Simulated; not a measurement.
A set of 12 reactions (ligand exchange), with CCSD(T)/CBS values in kJ/mol:

```json
{"reaction": "`O/C=N/[SiH3]` + `[NH2][AlH][SeH]` → `[SiH3][NH][AlH][SeH]` + `N=CO`", "ΔE": "-8.5"}
{"reaction": "`C[NH][Al]([CH3])[Cl]` + H–F → `C[NH][Al]([F])[Cl]` + CH₄", "ΔE": "-179.4"}
{"reaction": "`[CH3][AlH][SiH2][AlH2]` + HBr → `[CH3][AlH][SiH2]Br` + `[AlH3]`", "ΔE": "-74.9"}
{"reaction": "`BN(B)CC` + NH₃ → `BN` + `BNCC`", "ΔE": "-42.9"}
{"reaction": "`O[SiH2][Si](F)(Cl)Cl` + `N=C=O` → `O=C=N[Si](F)(Cl)Cl` + `O[SiH3]`", "ΔE": "-105.6"}
{"reaction": "`C[O][Ti]([OH])([F])[F]` + H₂S → `[OH][Ti]([F])([F])[SH]` + CH₃OH", "ΔE": "49.9"}
{"reaction": "`CO[SiH2][GeH3]` + `O[Si](F)(Cl)Cl` → `F[Si](Cl)(Cl)[O][GeH3]` + `CO[SiH3]`", "ΔE": "-32.6"}
{"reaction": "`[F][SnH]([Cl])[Br]` + H₂S → `[F][SnH]([SH])[Cl]` + HBr", "ΔE": "36.9"}
{"reaction": "`C#[C][SnH2][Cl]` + H₂S → `[SH][SnH2][Cl]` + `C#C`", "ΔE": "-47.3"}
{"reaction": "`B[SiH2]CF` + CH₃OH → `CO[SiH2]CF` + BH₃", "ΔE": "-112.1"}
{"reaction": "`[NH2][GeH2][O][GeH2][NH2]` + `N[SiH2]N` → `N[SiH2][NH][GeH2][NH2]` + `[NH2][GeH2][OH]`", "ΔE": "36.2"}
{"reaction": "`SB(S)S` + HBr → `SB(S)Br` + H₂S", "ΔE": "-13.4"}
```

Isolated molecules relaxed with PBE0-D4/def2-TZVP; ΔE leaves out vibrations. CBS: MP2 limit from def2 TZ/QZ plus the TZ coupled-cluster correction, frozen cores. This one scheme is used for every species. Functionals use def2-TZVPP. B3LYP here is the variant with VWN-RPA as its local correlation; programs differ in this. def2 core potentials past Kr. For Br, Ge, Se, Sn, Ti outer-core shells are correlated without core-valence functions, which leaves a few kJ/mol of doubt a bond. Scalar relativity is left out up to krypton. Each species was taken in one conformer, which may not be the lowest. Close contacts that the SMILES don't draw, and that count in the energies: Br···Al 2.67 Å in `[CH3][AlH][SiH2]Br`.

(1) Give the mean, mean absolute and largest difference (level minus CCSD(T)/CBS, kJ/mol) for: PBE-D4, r2SCAN-D4, PBE0-D4, B3LYP-D4, ωB97M-V, B2PLYP, r2SCAN, B3LYP, HF/def2-TZVPP, SCS-MP2/def2-TZVPP, CCSD(T)/def2-TZVPP, MP2/def2-QZVPP, MP2/CBS(def2), CCSD/CBS(def2). (An estimate is asked.)

The largest T1 diagnostic in the set is 0.024, for `[OH][Ti]([F])([F])[SH]` (customary mark 0.02).

CCSD(T)/CBS is a level of theory with its own doubt, and the functionals carry their triple-zeta basis error, so these figures describe this set and don't rank the functionals.

## Answers

(1) The calculation gave: 
```csv
level,mean,mean absolute,largest
PBE-D4,5.4,10.7,25.9
r2SCAN-D4,0.5,4.7,-9.2
PBE0-D4,3.4,7.2,14.7
B3LYP-D4,-0.3,3.6,-8.2
ωB97M-V,-1.6,2.7,-11.0
B2PLYP,-1.6,3.7,-9.5
r2SCAN,0.4,5.0,-10.5
B3LYP,-0.3,4.7,-15.2
HF/def2-TZVPP,-5.6,11.5,-28.6
SCS-MP2/def2-TZVPP,-3.3,6.3,-15.8
CCSD(T)/def2-TZVPP,0.4,3.0,9.2
MP2/def2-QZVPP,-3.2,4.3,-10.6
MP2/CBS(def2),-3.2,4.1,-13.0
CCSD/CBS(def2),-0.4,1.5,4.1
```

Wall times of runs on species here (2 to 14 atoms): PBE-D4/def2-TZVPP single point (42 runs), 0.2 to 15 s each on 2 to 4 threads, plus one NVIDIA H100 GPU for 4 of the runs; r2SCAN-D4/def2-TZVPP single point (42 runs), 0.45 to 15 s each on 2 to 4 threads, plus one NVIDIA H100 GPU for 4 of the runs; MP2/def2-QZVPP single point (26 runs), 3.9 to 38 s each on 2 to 4 threads, plus one NVIDIA H100 GPU for 3 of the runs; PBE0-D4/def2-TZVP vibrational analysis (33 runs), 1.2 s to 3.4 min each on 2 to 4 threads, plus one NVIDIA H100 GPU for one of the runs. They ran on various AMD EPYC, Arm Neoverse and Intel Xeon processors (where recorded). Some hosts and some GPUs were shared, and the program was a development build.
